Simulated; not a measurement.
Geometry (Å), basis def2-SVPD:
```xyz
3

I      0.00000     0.00000    -1.97440
B      0.00000     0.00000     0.00000
I      0.00000     0.00000     1.97440
```

Output of a run of the program:

```
WARN dft: RAYON_NUM_THREADS=1 ignored (pool sized by the plan → 1); use --threads N
Functional definition: HF
integrals: 0.12 GiB planned
1083 factors; integrals over basis functions are off by at most 2.6e-4 eV
mean field: 0.38 GiB planned
mean field evaluation 1: about -16807.6799 eV, gradient 1.3e1 eV
mean field evaluation 2: about -16807.8507 eV, gradient 1.4e1 eV
mean field evaluation 4: about -16808.6002 eV, gradient 2.1e0 eV
mean field evaluation 8: about -16808.6253 eV, gradient 3.8e-4 eV
mean field evaluation 16: about -16808.3788 eV, gradient 2.1e0 eV
mean field -16808.62532186 eV, -617.7055872830 hartree, gradient 1.7e-6 eV, S^2 0.000000; 0 other end points of the search recorded, 0 dependent functions left out
19 core orbitals not correlated
reference -16808.62532186 eV, -617.7055872830 hartree; 8, 8 occupied and 63, 63 virtual orbitals, 1083 factors
densities: 0.33 GiB planned
second order -7.56489287 eV of doubles, -0.00000000 eV of singles
coupled cluster: 0.24 GiB planned
cycle   1  -7.73876624 eV  change   -1.7e-1 eV  update   1.2e-1
cycle   2  -8.02411836 eV  change   -2.9e-1 eV  update   3.8e-2
cycle   3  -8.10129356 eV  change   -7.7e-2 eV  update   2.4e-2
cycle   4  -8.09452863 eV  change    6.8e-3 eV  update   5.9e-3
cycle   5  -8.09357463 eV  change    9.5e-4 eV  update   1.8e-3
cycle   6  -8.09310623 eV  change    4.7e-4 eV  update   3.7e-4
cycle   7  -8.09309696 eV  change    9.3e-6 eV  update   9.6e-5
cycle   8  -8.09311937 eV  change   -2.2e-5 eV  update   2.6e-5
cycle   9  -8.09311475 eV  change    4.6e-6 eV  update   6.4e-6
cycle  10  -8.09311453 eV  change    2.1e-7 eV  update   1.9e-6
perturbative correction -0.40870975 eV, -0.0150198063 hartree
the calculation of the forces begins
Total energy: -16817.12714615 eV, -618.0180235627 hartree
Atom 0 at    -0.000000    -0.000000    -1.974398 Å, force    -0.000000     0.000000    -0.453917 eV/Å
Atom 1 at     0.000000     0.000000     0.000000 Å, force     0.000000     0.000000    -0.000000 eV/Å
Atom 2 at     0.000000     0.000000     1.974398 Å, force     0.000000    -0.000000     0.453917 eV/Å
Dipole moment:    -0.000000    -0.000000     0.000000 e Å
```

Task: Write an input that produces this run.

Result: One answer among several that fit: 
Input:
```yaml
crystal:
  periodic: [false, false, false]
  atoms:
    - {symbol: I, position_ang: [-0.00000000, -0.00000000, -1.97439756]}
    - {symbol: B, position_ang: [0.00000000, 0.00000000, 0.00000000]}
    - {symbol: I, position_ang: [0.00000000, 0.00000000, 1.97439756]}
basis:
  gaussian:
    orbitals: def2-SVPD
total_charge: 1
magnetization: {spin_polarized: false}
correlation: {method: ccsd_t, electrons: outside_noble_gas}
output: {forces: true}
```
